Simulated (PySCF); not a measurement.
Br$_{4}$Sn, charge +1, doublet, at a GFN2-xTB geometry (such geometries of metal compounds can be far from the true shape) (a state made from the parent by changing its charge; the spin is typed, not shown lowest) (all electrons, no relativity).

PySCF was given this input:
```python
from pyscf import gto, scf, dft

mol = gto.M(
    atom='''
Br   -0.930767    2.301955   -0.786912
Sn   -0.000000    0.000000    0.000000
Br   -1.792879   -1.845661   -0.404565
Br    0.569295    0.115735    2.539106
Br    2.154351   -0.572029   -1.347630
''',
    basis='sto-3g',
    charge=1,
    spin=1,
    verbose=4,
)

mf = dft.UKS(mol)
mf.xc = 'b3lyp'
mf.kernel()
mf.analyze()
```

What does this run give for the number of basis functions, HOMO energy, nuclear repulsion energy, total energy, <S^2>?


The number of basis functions is 99, the HOMO energy comes out as -10.61 eV and the nuclear repulsion energy is 2336.5430 Eh. The total energy comes out as -16149.2158 Eh and the <S^2> comes out as 0.751.

These values belong to the state on which the SCF converged, which isn't shown to be the lowest.
